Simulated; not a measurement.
`CC[Si](N)(N)Cl` + `N[SiH](O)Cl` → `N[SiH](N)Cl` + `CC[Si](N)(O)Cl`  (redistribution)

Computed with an electronic-structure code on PBE0-D4/def2-TZVP structures; ΔE is electronic, products minus reactants. CCSD(T)/CBS is the MP2 limit (def2-TZVPP, def2-QZVPP) plus CCSD(T) − MP2 in def2-TZVPP, frozen cores. DFT in def2-TZVPP. One conformer a species, not always the lowest.

| level | ΔE (kJ/mol) |
| --- | --- |
| r2SCAN-D4 | -4.5 |
| PBE0-D4 | -4.0 |
| ωB97M-V | -3.3 |
| B2PLYP | -3.8 |
| HF/def2-TZVPP | -4.6 |
| CCSD/def2-TZVPP | -2.9 |
| CCSD(T)/def2-TZVPP | -2.7 |
| MP2/CBS(def2) | -2.2 |

(1) What does CCSD(T)/CBS give? (Best estimate.)

Largest T1 diagnostic among the species: 0.010.

## Answers

(1) The program gave: -2.8 kJ/mol. The listed levels differ from it by -1.7, -1.2, -0.5, -1.0, -1.8, -0.1, 0.1, 0.6 kJ/mol.

CCSD(T)/CBS has its own doubt, a few kJ/mol and more with outer-core shells, so smaller differences from it don't rank the levels.

Wall times of runs on species here: PBE0-D4/def2-TZVP vibrational analysis (3 runs), 2.2 to 2.4 min each. They ran on 2 threads (processor not recorded), plus one NVIDIA H100 GPU for one of the runs. Some shared GPUs; development build.
